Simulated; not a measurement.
`C[B]([GaH2])[TeH]` + `C#CF` → `FC#C[TeH]` + `C[BH][GaH2]` at 298.15 K and 1 bar (formal exchange of groups at a Te–B bond).

Program: an electronic-structure code. Geometries: PBE0-D4/def2-TZVP. ΔE: electronic, gas phase. CBS: MP2 limit from def2 TZ/QZ plus the TZ coupled-cluster correction, frozen cores. This one scheme is used for every species. def2 core potentials past Kr. For Ga, Te outer-core shells are correlated without core-valence functions, which leaves a few kJ/mol of doubt a bond. Scalar relativity is left out up to krypton.

```csv
species,CCSD(T)/CBS energy (Eh),H − E (kJ/mol),S (J/(mol·K))
`C[B]([GaH2])[TeH]`,-2258.11451,182.4,390.2
`C#CF`,-176.38388,65.1,229.0
`FC#C[TeH]`,-444.10206,63.5,311.7
`C[BH][GaH2]`,-1990.35208,178.2,318.9
```

H − E and S are ideal-gas, rigid-rotor, harmonic terms from PBE0-D4/def2-TZVP, for one conformer and one mirror image of each species. 1 Eh = 2625.50 kJ/mol, R = 8.31446 J/(mol·K).

Problem. By hand: ΔE, ΔH, ΔS and ΔG.

Solution. ΔE = (-444.10206) + (-1990.35208) − (-2258.11451) − (-176.38388) = 0.04425 Eh = 116.2 kJ/mol. Δ(H − E) = 63.5 + 178.2 − 182.4 − 65.1 = -5.8, so ΔH = 110.4 kJ/mol. ΔS = 311.7 + 318.9 − 390.2 − 229.0 = 11.4 J/(mol·K). ΔG = 110.4 − 298.15 × (11.4)/1000 = 107.0 kJ/mol.

Problem. By hand: the equilibrium constant, and the temperature at which ΔG would vanish if ΔH and ΔS stayed fixed.

Solution. log₁₀ K = −ΔG/(RT ln 10) = -18.7. ΔG = 0 at ΔH/ΔS = 9684 K, far beyond where these terms or the molecules hold.

The number of gas molecules stays the same, so ΔS is small and ΔH decides. A doubt of 5 kJ/mol in ΔE shifts log₁₀ K by 0.9 here. Other conformers and mirror images would add mixing entropy, several J/(mol·K) or more a flexible species. These are equilibria of isolated gas molecules and say nothing of rates. Largest T1 diagnostic: 0.014 (customary marks: 0.02 for closed shells, 0.045 for open ones).

Wall-clock times of runs on species here (4 to 10 atoms): PBE0-D4/def2-TZVP relaxation (4 runs), 7 s to 2.7 min each; PBE0-D4/def2-TZVP vibrational analysis (4 runs), 20 s to 3.2 min each. They ran on 2 to 4 threads of AMD EPYC 7R13 or Arm Neoverse V1. The hosts were shared, and the program was a development build.
